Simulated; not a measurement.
Values are calculated unless marked as measured or tabulated.
Pa I, 91 electrons, occupied as [Rn] 5f2 6d1 7s1 7p1 (not the ground configuration). Code: a radial shooting solver on a logarithmic mesh with Libxc functionals. Model: scalar-relativistic Kohn-Sham, LDA (Slater exchange, Perdew-Zunger correlation), spin-polarised, spherical densities, point nucleus; open shells are filled with parallel spins first (spin-orbit coupling, left out, can overturn this in heavy ions). Some entries of the table are withheld. Estimate them.

orbital  occ.  eigenvalue (hartree)  <r^2> (bohr^2)  <r> (bohr)
1s up       1             -4151.627       0.0002697     0.01387
1s down     1             -4151.627       0.0002697     0.01387
2s up       1             -773.0711        0.004037     0.05825
2s down     1             -773.0702        0.004037     0.05825
2p up       3             -644.5014        0.003593     0.05414
2p down     3             -644.5006        0.003593     0.05414
3s up       1             -194.4452         0.02587      0.1503
3s down     1             -194.4395         0.02587      0.1503
3p up       3             -158.6771         0.02765      0.1543
3p down     3             -158.6712         0.02765      0.1543
3d up       5             -127.1746         0.02300      0.1403
3d down     5             -127.1698         0.02300      0.1403
4s up       1             -49.17127          0.1199      0.3260
4s down     1             -49.16652          0.1199      0.3260
4p up       3             -37.48611          0.1398      0.3509
4p down     3             -37.48167          0.1398      0.3509
4d up       5             -25.57487          0.1528      0.3645
4d down     5             -25.57003          0.1528      0.3644
4f up       7             -12.87537          0.1540      0.3623
4f down     7             -12.86885          0.1539      0.3623
5s up       1             -10.88177          0.5193      0.6816
5s down     1             -10.86102          0.5185      0.6811
5p up       3              -7.28817          0.6624      0.7683
5p down     3              -7.26149          0.6611      0.7675
5d up       5              -3.47945          0.9360      0.9077
5d down     5              -3.44562          0.9331      0.9062
6s up       1              -1.74871           2.535       1.507
6s down     1              -1.70486           2.534       1.506
6p up       3              -0.88868           3.901       1.861
6p down     3              -0.84489           3.881       1.857
7s up       1              -0.20353           17.72       3.969
5f up       2              -0.15184           3.245       1.595
7s down     0              -0.15036           18.85       4.072
6d up       1              -0.14364           11.82         (1)
5f down     0              -0.10813           3.185       1.582
6d down     0              -0.09390           12.22         (2)
7p up       1                   (3)           35.37       5.590
7p down     0                   (4)           49.48       6.531

Answer. 
(1) 6d up <r> (bohr): 3.167
(2) 6d down <r> (bohr): 3.195
(3) 7p up eigenvalue (hartree): -0.07786
(4) 7p down eigenvalue (hartree): -0.03858

Time and hardware: the run behind this took 0.47 s (wall time) on one thread (processor not recorded).
